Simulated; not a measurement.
Consider the ligand exchange at a B–Te bond: `CC[Te]B(O)O` + `[CH3][Al]([CH3])[OH]` → `[CH3][Al]([CH3])[O]B(O)O` + `CC[TeH]`.

Computed with an electronic-structure code on PBE0-D4/def2-TZVP structures; ΔE is electronic, products minus reactants. CCSD(T)/CBS adds triple-zeta CCSD(T) − MP2 to the extrapolated MP2 energy (def2 sets, frozen cores). Functionals use def2-TZVPP. B3LYP here is the variant with VWN-RPA as its local correlation; programs differ in this. Elements past krypton have def2 core potentials. For Te outer-core shells are correlated without core-valence functions, which leaves a few kJ/mol of doubt a bond. Each species was taken in one conformer, which may not be the lowest.

`CC[Te]B(O)O`:

Cartesian coordinates in Å:
```
C -0.568 -1.115 -1.400
C -1.228 -0.806 -0.072
Te -1.274 1.294 0.427
B 0.829 1.432 0.975
O 1.685 0.371 0.994
O 1.284 2.661 1.321
H 0.474 -0.787 -1.428
H -0.586 -2.191 -1.602
H -1.082 -0.609 -2.219
H -0.757 -1.328 0.764
H -2.277 -1.106 -0.071
H 1.285 -0.465 0.750
H 2.216 2.649 1.563
```

`[CH3][Al]([CH3])[OH]`:

Cartesian coordinates in Å:
```
C 1.057 -0.198 1.506
Al -0.344 -0.175 0.157
C -0.115 0.543 -1.646
O -1.848 -0.818 0.638
H 1.502 0.794 1.640
H 1.875 -0.865 1.213
H 0.683 -0.535 2.476
H -0.394 1.603 -1.675
H -0.737 0.032 -2.386
H 0.924 0.482 -1.979
H -2.604 -0.862 0.056
```

`[CH3][Al]([CH3])[O]B(O)O`:

Z-matrix (Å, degrees):
```
C
Al 1 1.944
H 1 1.094 2 110.6
H 1 1.093 2 112.8 3 121.7
H 1 1.096 2 110.7 3 -118.3
C 2 1.945 1 126.4 3 -142.2
O 2 1.712 1 118.1 3 41.3
H 6 1.094 2 111.1 1 -129.6
H 6 1.095 2 110.6 1 112.5
H 6 1.093 2 112.8 1 -7.9
B 7 1.351 2 137.9 1 -41.7
O 11 1.374 7 122.3 2 164.3
O 11 1.374 7 119.8 2 -16.3
H 12 0.959 11 111.4 7 0.1
H 13 0.960 11 111.8 7 -179.6
```

`CC[TeH]`:

Cartesian coordinates in Å:
```
C -0.016 0.307 -1.135
C 0.376 -0.077 0.277
Te -1.392 -0.397 1.471
H -0.607 -0.476 -1.616
H 0.876 0.470 -1.746
H -0.602 1.229 -1.153
H 0.953 0.710 0.761
H 0.949 -1.002 0.297
H -0.538 -0.765 2.844
```

Task: Is it downhill or uphill in electronic energy at CCSD(T)/CBS, and by how much? (An estimate is asked.)

Result: the program gave: Downhill: ΔE = -88.8 kJ/mol.

Task: What do these levels give: PBE-D4, ωB97M-V, B3LYP, HF/def2-TZVPP, MP2/def2-TZVPP, CCSD/def2-TZVPP, CCSD(T)/def2-TZVPP, HF/def2-QZVPP, SCS-MP2/def2-QZVPP, HF/CBS(def2), MP2/CBS(def2), CCSD/CBS(def2)? (Estimate.)

Result: the program gave: PBE-D4 -79.2, ωB97M-V -95.0, B3LYP -101.7, HF/def2-TZVPP -128.0, MP2/def2-TZVPP -83.6, CCSD/def2-TZVPP -99.7, CCSD(T)/def2-TZVPP -93.3, HF/def2-QZVPP -128.8, SCS-MP2/def2-QZVPP -90.1, HF/CBS(def2) -128.9, MP2/CBS(def2) -79.1, CCSD/CBS(def2) -95.2 kJ/mol.

Largest T1 diagnostic among the species: 0.012.

The D4 term adds +5.1 kJ/mol with B3LYP and +2.6 kJ/mol with PBE0; it sums over pairs of atoms, weighted by their polarisabilities, and B3LYP, whose exchange is more repulsive, gets the larger term. In def2-TZVPP, CCSD(T) changes the Hartree–Fock value by +34.7 kJ/mol (the triples alone add +6.4 kJ/mol) and MP2 changes it by +44.5 kJ/mol.

Wall-clock times of runs on species here (9 to 15 atoms): PBE-D4/def2-TZVPP single point (4 runs), 2.3 to 8.5 s each on 2 threads, plus one NVIDIA H100 GPU for 2 of the runs; PBE0-D4/def2-TZVPP single point (4 runs), 2.2 to 6.5 s each on 2 threads, plus one NVIDIA H100 GPU for 2 of the runs; MP2/def2-QZVPP single point (4 runs), 4 to 44 s each on 2 threads, plus one NVIDIA H100 GPU for 2 of the runs; B97M-V/def2-TZVPP single point (2 runs), 10 to 21 s each on 2 threads; CCSD(T)/def2-TZVPP single point (4 runs), 8 s to 3.5 min each on 2 threads, plus one NVIDIA H100 GPU for 2 of the runs; PBE0-D4/def2-TZVP vibrational analysis (2 runs), 2 to 4.7 min each on 2 threads. The processor was AMD EPYC 7R13 (where recorded). Some hosts and some GPUs were shared, and the program was a development build.
